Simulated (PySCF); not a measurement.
The PySCF input:
```python
from pyscf import gto, scf, dft
from pyscf.geomopt import geometric_solver

mol = gto.M(
    atom='''
B    -0.01610279    0.61296007    0.04598016
F     1.10063904   -0.14670173    0.02051040
F    -1.12428672   -0.14935425   -0.04988914
''',
    basis='3-21g',
    spin=1,
    verbose=3,
)

def method(m):
    mf = dft.UKS(m)
    mf.xc = 'pbe0'
    return mf

conv, mol_eq = geometric_solver.kernel(method(mol), maxsteps=100)
print('optimisation converged:', conv)
print(mol_eq.tostring(format='xyz'))
mf = method(mol_eq)
mf.kernel()
```

Q: What does this run give for the nuclear repulsion energy, Mulliken (on the basis functions themselves) charges in atom order, dipole moment?

A: 
```json
{
 "nuclear_repulsion_energy": "54.0161 Eh",
 "Mulliken (on the basis functions themselves) charges in atom order": "B1 0.53, F2 -0.27, F3 -0.27",
 "dipole_moment": "0.32 D"
}
```

These values belong to the state on which the SCF converged, which isn't shown to be the lowest.
